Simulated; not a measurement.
Relaxation of C4H8FNS (15 atoms, charge 0, multiplicity 1), to a largest force component of 0.02 eV/Å in at most 50 steps.

Method: RKS PBE0-D4/STO-3G.

```xyz
15
Properties=species:S:1:pos:R:3
C -0.079 -2.454 0.339
S 0.661 -0.924 0.983
C 0.425 0.154 -0.394
N 1.058 -0.179 -1.612
C -0.196 1.309 -0.239
C -0.801 1.901 1.020
F -0.697 3.248 0.980
H -1.118 -2.178 0.018
H 0.432 -2.783 -0.487
H -0.146 -3.176 1.128
H 1.169 0.617 -2.174
H 1.829 -0.764 -1.471
H -0.375 1.988 -1.103
H -0.322 1.582 1.955
H -1.862 1.609 1.086
```

Problem. Where does it end, and by what steps?

Solution. The run converged. The force dipped under the threshold on the way, but the program's further checks kept it going. Limits of this set-up: minimal basis. After 30 steps the energy has fallen by 0.907 eV; H15 moved furthest, 1.23 Å.

| step | energy less start (eV) | largest force component (eV/Å) | accepted |
| --- | --- | --- | --- |
| 0 | 0.0000 | 3.660 | yes |
| 2 | -0.7691 | 0.425 | yes |
| 4 | -0.8194 | 0.350 | yes |
| 6 | -0.8499 | 0.279 | yes |
| 8 | -0.8685 | 0.311 | yes |
| 10 | -0.8812 | 0.125 | yes |
| 12 | -0.8843 | 0.052 | yes |
| 14 | -0.8876 | 0.103 | yes |
| 16 | -0.8893 | 0.074 | yes |
| 18 | -0.8912 | 0.137 | yes |
| 20 | -0.8935 | 0.223 | yes |
| 22 | -0.8977 | 0.186 | yes |
| 24 | -0.9017 | 0.149 | yes |
| 26 | -0.9054 | 0.064 | yes |
| 28 | -0.9068 | 0.036 | yes |
| 30 | -0.9071 | 0.007 | yes |

```xyz
15
Properties=species:S:1:pos:R:3
C 0.270 -2.480 0.351
S 0.239 -0.838 1.123
C 0.170 0.190 -0.326
N 0.539 -0.436 -1.581
C -0.288 1.459 -0.269
C -0.841 2.103 0.996
F 0.135 2.846 1.697
H -0.425 -2.535 -0.496
H 1.272 -2.760 -0.002
H -0.037 -3.208 1.112
H 0.628 0.320 -2.303
H 1.492 -0.870 -1.496
H -0.244 2.078 -1.169
H -1.243 1.304 1.663
H -1.689 2.777 0.730
```

The run took 120 s on 1 thread of Arm Neoverse V2 (shared host), peak memory 0.15 GiB.
